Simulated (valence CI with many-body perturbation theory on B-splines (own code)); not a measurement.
Md LXVIII in brief

Computed by valence CI with perturbative core correlation (CI+MBPT): six valence electrons over a frozen Dirac-Fock core [Ar] 3d10, a basis of 9 s, 9 p, 8 d, 6 f, 3 g, 1 h functions for each j, with the one-electron correlation potential Σ1, the two-electron term Σ2, the three-electron term Σ3, Breit, model QED; selected CI, second order for the rest, scaled by the run's own slope (own B-spline code, finite nucleus).

The last digits are not significant, and no measured levels were compared; by estimate large intervals hold to a few tenths of a per cent, small ones and those within an open d or f shell to about a per cent. Among the levels kept, up to 680 cm⁻¹ of a level comes from second order outside the variational space, and about a tenth of that is noise between levels of different J, which matters for small intervals.

Levels are named by their leading jj configuration (3d3/2^4 stands for four electrons in 3d with j = 3/2), which in mixed levels can hold well under half, so a name can repeat and another be missing.

Rates and lifetimes use the calculated energies. Strong lines usually hold to 10 to 20 %, long lifetimes can be off by a factor of two.

(1) What is the ground level?

(2) Name the longest-lived excited levels whose lifetime is computed, and their main decay.

(3) How well does LS coupling describe the low levels?

(4) Among levels below 6465.7 × 10³ cm⁻¹, which E1 lines absorb most strongly from the ground level?

(5) Where does the other parity begin?

(6) What is the ionisation energy?

(7) What are the static dipole polarisabilities of the lowest levels?

## Answers

(1) (4s^2 4p1/2^2 4p3/2^2) J=2, composition 67 % 4s2 4p4 3P + 32 % 4s2 4p4 1D, g = 1.327.

(2) (4s^2 4p1/2^2 4p3/2 4d3/2) J=0 at 2090.7 × 10³ cm⁻¹ lives 2.66 s, mostly by M2 to (4s^2 4p1/2^2 4p3/2^2) J=2; (4s^2 4p1/2^2 4p3/2^2) J=0 at 112.07 × 10³ cm⁻¹ lives 93.8 ms, mostly by E2 to (4s^2 4p1/2^2 4p3/2^2) J=2; (4s^2 4p1/2^2 4p3/2 4d5/2) J=4 at 2882.5 × 10³ cm⁻¹ lives 186 ns, mostly by M1 to (4s^2 4p1/2^2 4p3/2 4d3/2) J=3.

(3) Among the lowest 20 levels the leading LS term, summed over configurations, holds 46 % on average. For single configurations the figures are 45 % in LS and 97 % in jj coupling. Terms mix most in the J = 2 level at 5067.6 × 10³ cm⁻¹, where the leading one holds 22 %.

(4) to (4s^2 4p1/2 4p3/2^2 4d3/2) J=3 at 1.564 nm, f = 0.760; to (4s^2 4p1/2 4p3/2^2 4d3/2) J=2 at 1.558 nm, f = 0.655; to (4s^2 4p1/2^2 4p3/2 4d5/2) J=3 at 3.262 nm, f = 0.482.

(5) At (4s^2 4p1/2^2 4p3/2 4d3/2) J=2, 2052.2 × 10³ cm⁻¹.

(6) 4892.7 eV; NIST lists 4890 ± 40 eV (theoretical).

(7) (4s^2 4p1/2^2 4p3/2^2) J=2 0.00728; (4s^2 4p1/2^2 4p3/2^2) J=0 0.00727 bohr³, of which the core gives 0.000443.

Time and hardware: the calculation behind this took 13 min of wall time on one thread of Intel Xeon at 2.3 GHz. The host was shared with other jobs.
